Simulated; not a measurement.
Reaction (germylene formation by 1,1-elimination): `[GeH3]/[CH]=C1\CS1` → `C=C1CS1` + `[GeH2]`

Calculated with an electronic-structure code (gas phase, PBE0-D4/def2-TZVP geometries, no zero-point term in ΔE). CCSD(T)/CBS adds triple-zeta CCSD(T) − MP2 to the extrapolated MP2 energy (def2 sets, frozen cores). DFT in def2-TZVPP. For Ge outer-core shells are correlated without core-valence functions, which leaves a few kJ/mol of doubt a bond. Scalar relativity is left out up to krypton.

| level | ΔE (eV) |
| --- | --- |
| r2SCAN | 1.82 |
| MP2/def2-TZVPP | 1.99 |

Problem. What does CCSD(T)/CBS give? (Best estimate.)

Solution. The calculation gave: +1.74 eV. The listed levels differ from it by 0.08, 0.25 eV.

Largest T1 diagnostic among the species: 0.013.

In def2-TZVPP, CCSD(T) changes the Hartree–Fock value by +0.41 eV (the triples alone add +0.07 eV) and MP2 changes it by +0.62 eV. At CCSD(T), def2-SVP lies −0.08 eV from the extrapolated value and def2-TZVPP +0.05 eV.

CCSD(T)/CBS has its own doubt, a few kJ/mol and more with outer-core shells, so smaller differences from it don't rank the levels.

Wall-clock times of runs on species here (3 to 11 atoms): CCSD(T)/def2-SVP single point (3 runs), 0.55 to 6.5 s each; PBE0-D4/def2-TZVP vibrational analysis (3 runs), 3 s to 2.4 min each. They ran on 2 to 4 threads of Arm Neoverse V2 or Intel Xeon Platinum 8488C (where recorded). Some hosts were shared, and the program was a development build.
